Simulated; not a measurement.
A nudged elastic band was laid between two geometries of Cl2Zn + H2 (5 atoms, charge 0, multiplicity 1).

Level of theory: RKS BHLYP-D4/def2-SVP.

```
movable images  : 5
climbing image  : yes
spring          : 5.0 eV/Å²
optimiser       : quadratic models (default)
start path      : through a guess of the saddle point
force threshold : 0.05 eV/Å
iteration limit : 60
end points      : relaxed
```

Image 0:

```xyz
5
Properties=species:S:1:pos:R:3
Zn 0.297 0.000 0.281
Cl 0.833 0.000 2.321
Cl -0.079 0.000 -1.794
H -2.257 0.000 0.481
H -2.079 0.000 1.215
```

Image 6:

```xyz
5
Properties=species:S:1:pos:R:3
Zn -0.989 0.000 -0.566
Cl 0.184 0.000 2.041
Cl 0.887 0.000 -1.572
H -2.453 0.000 -0.100
H -0.914 0.000 2.701
```

Q: Which bonds break or form, and what moves?

A: Bonds broken: Zn1–Cl2, H4–H5. Bonds formed: Zn1–H4, Cl2–H5. Cl2Zn + H2 becomes ClH + ClHZn.

Q: Give the energies along the band, and the barrier.

A: The run converged. The highest image is number 3 of 0 to 6, 1.55 eV above the first end and 0.64 eV above the last; the last end lies 0.91 eV above the first. A vibrational analysis at the climbing image gives one clearly imaginary mode, 1186i cm⁻¹: a first-order saddle point. The orbitals stay closed-shell, which can raise the energy where a bond breaks towards radicals; this wasn't checked here.

```csv
image,path coordinate (Å),energy (eV),Zn1–Cl2 (Å),H4–H5 (Å),Zn1–H4 (Å)
0,0.00,0.00,2.11,0.76,2.56
1,0.59,0.08,2.12,0.76,2.45
2,1.18,0.60,2.21,0.79,2.02
3,1.77,1.55,2.46,1.11,1.68
4,2.37,1.09,2.83,1.76,1.56
5,2.97,0.95,2.88,2.46,1.54
6,3.56,0.91,2.86,3.20,1.54
```

Q: What is the geometry of the highest image?

A: 
```xyz
5
Properties=species:S:1:pos:R:3:forces:R:3
Zn -0.616 0.000 -0.132 0.03 0.00 0.00
Cl 0.191 0.000 2.187 -0.03 0.00 -0.03
Cl 0.378 0.000 -1.999 -0.01 0.00 0.02
H -2.001 0.000 0.821 -0.02 0.00 0.01
H -1.237 0.000 1.627 0.03 0.00 0.00
```

Q: What are the harmonic wavenumbers there?

A: 1186i, 103, 217, 297, 433, 1026, 1032, 1407, 1688 cm⁻¹.

The run took 2.2 min on 1 thread of Arm Neoverse V1 (shared host), peak memory 0.18 GiB.
